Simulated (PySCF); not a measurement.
I3Pb (SMILES [I][Pb-]([I])[I]), charge -1, singlet, at a GFN2-xTB geometry (such geometries of metal compounds can be far from the true shape) (core potentials on I, Pb).

Input for PySCF:
```python
from pyscf import gto, scf, dft

mol = gto.M(
    atom='''
Pb   -0.00801113   -0.00941235    0.81054775
I     0.42898299   -2.52528977   -0.44320013
I     1.98287322    1.63760001   -0.37950125
I    -2.39946163    0.90225226   -0.43135362
''',
    basis='def2-svp',
    ecp={'I': 'def2-svp', 'Pb': 'def2-svp'},
    charge=-1,
    verbose=4,
)

mf = dft.RKS(mol)
mf.xc = 'blyp'
mf = mf.density_fit(auxbasis='def2-universal-jkfit')
mf.kernel()
```

**Question.** Predict the HOMO energy from DF-BLYP/def2-SVP (PySCF).

**Answer.** -1.37 eV

**Question.** What is the computed HOMO-LUMO gap (DF-BLYP/def2-SVP)?

**Answer.** 3.26 eV

**Question.** What is the computed number of basis functions (DF-BLYP/def2-SVP)?

**Answer.** 104

**Question.** Predict the total energy from DF-BLYP/def2-SVP.

**Answer.** -1086.038068 Ha

**Question.** Estimate the nuclear repulsion energy that DF-BLYP/def2-SVP returns for this input.

**Answer.** 530.2071 Eh
